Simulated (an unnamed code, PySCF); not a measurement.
Gas-phase reaction R1 + R2 → P1 + P2, each structure at its B3LYP-D3(BJ)/def2-TZVP stationary point, reached from a drawn start (curvature not checked).
P1, H2O (SMILES O) (charge 0, multiplicity 1, Z-matrix in Å and degrees):
```
O
H 1 0.9627
H 1 0.9627 2 105.24
```
R1, H2S (SMILES S) (charge 0, multiplicity 1, Z-matrix in Å and degrees):
```
S
H 1 1.3426
H 1 1.3426 2 92.55
```
R2, ClCuH2O (SMILES O.[Cl][Cu]) (charge 0, multiplicity 1):
```xyz
5

Cl    -3.070     0.000     0.000
Cu    -0.980     0.000     0.000
O      0.980     0.000     0.000
H      1.535    -0.216     0.755
H      1.535     0.216    -0.755
```
P2, ClCuH2S (SMILES S.[Cl][Cu]) (charge 0, multiplicity 1):
```xyz
5

Cl    -3.10183    -0.25886    -0.30129
Cu    -1.00011    -0.23393    -0.27228
S      1.20248    -0.22460    -0.26142
H      1.44973     1.09999    -0.21938
H      1.44973    -0.38259     1.05438
```

```
level                                  reaction energy (kJ/mol)
-------------------------------------  ------------------------
HF/def2-QZVPPD                                             13.0
SVWN5/def2-TZVPPD                                         -38.2
revPBE-D4/def2-TZVPPD                                     -40.5
r2SCAN/def2-TZVPPD                                        -31.8
r2SCAN-D3(BJ)/def2-TZVPPD                                 -32.6
r2SCAN-D4/def2-TZVPPD                                     -32.4
PBE0/def2-TZVPPD                                          -25.6
PBE0-D4/def2-TZVPPD                                       -27.7
CAM-B3LYP/def2-TZVPPD                                     -15.6
CAM-B3LYP-D3(BJ)/def2-TZVPPD                              -18.4
MP2/def2-TZVPPD                                           -25.9
SCS-MP2/def2-TZVPPD                                       -18.2
CCSD(T)/def2-SVPD                                          -3.1
CCSD(T)/CBS(def2-TZVPPD, def2-QZVPPD)                     -21.9
```

P less R. No zero-point or thermal terms; no spin–orbit coupling. One arrangement of each flexible species, with no search for the lowest. No counterpoise correction.

Frozen-core correlation throughout. CBS(a, b) extrapolates the correlation energy as X⁻³ and adds the Hartree–Fock energy of set b.

Programs: unnamed code; PySCF for the D3/D4 terms. Each number belongs to the level named beside it.
